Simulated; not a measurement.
Species: Li2+. Configuration: 1s1.

Method: scalar-relativistic Kohn-Sham, LDA (Slater exchange, VWN5 correlation), spin-polarised, spherical densities, finite nucleus; open shells are filled with parallel spins first; Fermi nuclear charge, rms radius 2.444 fm; computed with a radial shooting solver on a logarithmic mesh with Libxc functionals.

Energy parts (eV):
| part | energy |
|---|---|
| total | -119.800 |
| kinetic | 119.231 |
| electron-nucleus | -241.662 |
| Hartree | 25.077 |
| exchange-correlation | -22.446 |

Orbitals (lengths in bohr, moments of r in powers of bohr; <r^-3> diverges for s and p1/2):
orbital  occ.  eigenvalue (eV)     <r>   <r^2>  <r^-3>
1s up       1        -102.0063  0.5097  0.3482       -

The highest occupied level is 1s up at -102.01 eV. The spin density at the nucleus is 8.444 e/bohr^3 (1s 8.444). Spin moment in Bohr magnetons: 1. The electron density at the nucleus is 8.444 e/bohr^3 (large components only). The density falls to 0.001 e/bohr^3 at r = 1.54 bohr. Summed over all electrons, <r^2> = 0.3482 bohr^2, which gives a Langevin (diamagnetic) susceptibility term of -0.276 x 10^-6 cm^3/mol. For comparison, the ionisation energy in NIST's Atomic Spectra Database is 122.45 eV (theoretical). In exact Kohn-Sham theory the highest level is minus the ionisation energy, but local and semilocal functionals leave it too shallow, through self-interaction and a potential that decays too fast; potentials with the right tail come closer.

The run behind this needed 0.03 s on one thread (processor not recorded).
